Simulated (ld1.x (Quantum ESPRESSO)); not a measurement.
plutonium (Pu) PAW: all-electron and pseudo phase curves

* Element: Pu
* Generator: ld1.x (Quantum ESPRESSO) 7.5
* Type: PAW
* Functional: PBE
* Relativity: fully relativistic
* Frozen core: [Xe] 4f14 5d10
* Valence charge: 16
* Reference configuration: 5f6 6s2 6p6 6d0 7s1.5 7p0 (charge +0.5)
* Partial waves: 6s (bound): rcut 1.80, rcutus 2.25 bohr; 7s (bound): rcut 1.80, rcutus 2.25 bohr; 6p (bound): rcut 2.70, rcutus 3.60 bohr; 7p (bound, empty): rcut 2.70, rcutus 3.60 bohr; 6d (bound, empty): rcut 4.20, rcutus 4.75 bohr; 6d channel at 0.2 Ry: rcut 4.20, rcutus 4.75 bohr; 5f (bound): rcut 1.55, rcutus 1.75 bohr; 5f channel at 0.15 Ry: rcut 1.55, rcutus 1.75 bohr
* Local potential: all-electron potential smoothed inside 1.30 bohr (lloc = -1)
* Core correction: Bessel-smoothed model core, default radius (core density twice the valence density)
* Augmentation charge: BESSEL, radius 1.30 bohr

Open shells are filled in proportion to 2j + 1 (rel_dist='average').

The phase is arctan(r·u′/u) with u = r·R(r), unwrapped; energies in Ry, scanned from -6 to 5 Ry. A pole is an energy at which the radial function vanishes at the test radius. The pseudo phase is shifted by a multiple of π to meet the all-electron one at the reference energy, and phase errors are pseudo minus all-electron; the curves can meet again beyond the range given. Levels narrower than the energy grid can be missing from the lists of poles.

```tsv
channel	radius (bohr)	reference energy (Ry)	poles, all-electron	poles, pseudo	unbroken range about the reference energy with phases within 0.05 rad	phase error 1 Ry above the reference energy (rad)
s	5.14	-0.46	-0.24, 1.83	-0.24, 1.85	below 3.0	+0.004
p1/2	5.14	-0.26	0.17, 2.37	0.17, 2.26	below 1.0	-0.007
p3/2	5.14	-0.20	0.41, 2.79	0.60, 4.31	below 0.4	+0.095
d3/2	5.14	-0.31	-0.22, 1.32, 3.93	-0.19, 3.16	-0.3 to -0.2	+2.028
d5/2	5.14	-0.28	-0.17, 1.40, 4.04	-0.12, 3.13	-0.3 to -0.2	+1.869
f5/2	5.14	-0.40	1.01, 3.02	1.01, 3.01	below 4.2	-0.000
f7/2	5.14	-0.32	-0.31, 1.03, 3.05	-0.31, 1.03, 3.04	below 4.3	-0.000
```

The ghost test of this file was not conclusive.

Phases in the d5/2 channel:

```csv
E (Ry),all-electron,pseudo
-6.00,1.490,1.490
-5.74,1.488,1.488
-5.48,1.486,1.486
-5.22,1.484,1.484
-4.96,1.482,1.482
-4.70,1.479,1.480
-4.44,1.476,1.477
-4.18,1.473,1.474
-3.92,1.470,1.471
-3.66,1.466,1.467
-3.40,1.462,1.463
-3.14,1.457,1.459
-2.88,1.452,1.454
-2.62,1.446,1.448
-2.36,1.438,1.442
-2.10,1.429,1.434
-1.84,1.419,1.424
-1.58,1.404,1.412
-1.32,1.385,1.397
-1.06,1.357,1.375
-0.80,1.308,1.338
-0.54,1.178,1.237
-0.28,-1.027,-1.026
-0.02,-1.746,-1.636
0.24,-2.019,-2.002
0.50,-3.254,-2.155
0.76,-4.388,-2.546
1.02,-4.596,-3.507
1.28,-4.685,-4.172
1.54,-4.744,-4.414
1.80,-4.800,-4.526
2.06,-4.878,-4.589
2.32,-5.055,-4.632
2.58,-6.150,-4.663
2.84,-7.495,-4.688
3.10,-7.693,-4.710
3.36,-7.767,-4.731
3.62,-7.809,-4.754
3.88,-7.838,-4.782
4.14,-7.863,-4.824
4.40,-7.887,-4.907
4.66,-7.914,-5.216
4.92,-7.950,-7.210
```

The calculation behind this needed 3.5 s of wall time on one thread (processor not recorded).
